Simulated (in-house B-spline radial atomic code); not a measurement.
Binding energies in Pu VI (Pu5+)

NIST's tabulated ground configuration is [Rn] 5f3; each binding energy is the energy of the ion with one electron taken from that subshell, relaxed, less that of the parent. All numbers are computed (Dirac-Hartree-Fock, average of configuration; Fermi nucleus of rms radius 5.8948 fm) with a radial B-spline atomic code at the basis-set limit, not measured. Energies include first-order Breit, QED and recoil terms.

```tsv
subshell	X-ray name	binding energy (eV)	-ε (eV)	relaxation (eV)
2s	L1	23183.6	23356.8	61.9
2p1/2	L2	22336.6	22516.0	67.9
2p3/2	L3	18126.5	18250.4	61.4
3s	M1	6012.2	6070.3	34.3
3p1/2	M2	5628.9	5688.0	36.0
3d3/2	M4	4045.1	4090.0	36.2
3d5/2	M5	3850.4	3891.4	35.0
4s	N1	1637.5	1658.6	15.2
4p1/2	N2	1463.1	1483.9	15.4
4p3/2	N3	1201.5	1217.5	13.5
4d3/2	N4	923.9	939.0	13.8
4d5/2	N5	876.1	890.0	13.3
5s	O1	427	433.8	5.4
5p1/2	O2	355.9	362.2	5.2
5p3/2	O3	292.7	297.5	4.3
5d3/2	O4	184.7	188.5	3.7
5d5/2	O5	175.1	178.5	3.5
6s	P1	114.5	115.7	0.9
6p1/2	P2	89.88	90.88	0.80
6p3/2	P3	77.07	77.68	0.56
5f	-	64.87	66.49	1.79
```

Relaxation = -ε minus the binding energy without Breit, QED and recoil terms.

Emission lines follow as differences of binding energies, with λ = 12398.42 eV·Å / E:

| line | holes | energy (eV) | wavelength (Å) |
| --- | --- | --- | --- |
| L3-M5 | 2p3/2 → 3d5/2 | 14276.1 | 0.86847 |
| L2-M4 | 2p1/2 → 3d3/2 | 18291.5 | 0.67782 |
| L3-M1 | 2p3/2 → 3s | 12114.3 | 1.0235 |
| L2-N4 | 2p1/2 → 4d3/2 | 21412.7 | 0.57902 |

Question: What does it cost to remove both a 2s and a 5p1/2 electron?

Answer: 23571 eV, which is 32.01 eV more than the two single binding energies together.

Question: What does it cost to remove both a 2p3/2 and a 3s electron?

Answer: 24274 eV, which is 135.5 eV more than the two single binding energies together.

Time and hardware: 38 timed runs behind this took 1.5 to 2.9 s of wall time each (median 2.8 s), on one thread (processor not recorded).
